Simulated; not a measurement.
The numbers below are computed, except where a source is named.
Species: Sg IV. Configuration: [Rn] 5f13 6d4 (not the ground configuration).

Code: a radial shooting solver on a logarithmic mesh with Libxc functionals. Model: scalar-relativistic Kohn-Sham, BLYP, spin-polarised, spherical densities, finite nucleus; open shells are filled with parallel spins first (spin-orbit coupling, left out, can overturn this in heavy ions); Fermi nuclear charge, rms radius 5.97 fm (estimated from 0.836 A^(1/3) + 0.57 fm).

Energy parts (eV):
part                       energy
total                 -1100782.25
kinetic                1394581.13
electron-nucleus      -2874304.40
Hartree                 395660.47
exchange-correlation    -16719.46

Orbitals (lengths in bohr, moments of r in powers of bohr):
orbital  occ.  eigenvalue (eV)      <r^2>
1s up       1        -165747.9  0.0001702
1s down     1        -165747.9  0.0001702
2s up       1        -32882.99   0.002492
2s down     1        -32882.87   0.002492
2p up       3        -25640.68   0.002455
2p down     3        -25640.57   0.002455
3s up       1        -8694.827    0.01609
3s down     1        -8694.583    0.01609
3p up       3        -6744.674    0.01853
3p down     3        -6744.408    0.01853
3d up       5        -5416.390    0.01569
3d down     5        -5416.131    0.01569
4s up       1        -2424.063    0.07227
4s down     1        -2423.838    0.07227
4p up       3        -1791.237    0.08873
4p down     3        -1791.047    0.08872
4d up       5        -1285.125    0.09569
4d down     5        -1284.904    0.09567
4f up       7        -793.7793    0.08817
4f down     7        -793.4885    0.08815
5s up       1        -614.7005     0.2857
5s down     1        -613.8993     0.2856
5p up       3        -407.5730     0.3756
5p down     3        -406.6656     0.3755
5d up       5        -228.3675     0.4932
5d down     5        -227.4067     0.4926
5f up       7         -63.7910     0.8458
5f down     6         -62.5825     0.8354
6s up       1        -123.3747      1.280
6s down     1        -121.8402      1.269
6p up       3         -71.8359      2.011
6p down     3         -69.6684      1.992
6d up       4         -31.6187      4.147
6d down     0         -29.2180      4.321

The highest occupied level is 6d up at -31.619 eV. Spin moment in Bohr magnetons: 5. The density falls to 0.001 e/bohr^3 at r = 3.65 bohr. Summed over all electrons, <r^2> = 53.02 bohr^2, which gives a Langevin (diamagnetic) susceptibility term of -42 x 10^-6 cm^3/mol.

Cost: the calculation behind this needed 0.34 s of wall time on one thread (processor not recorded).
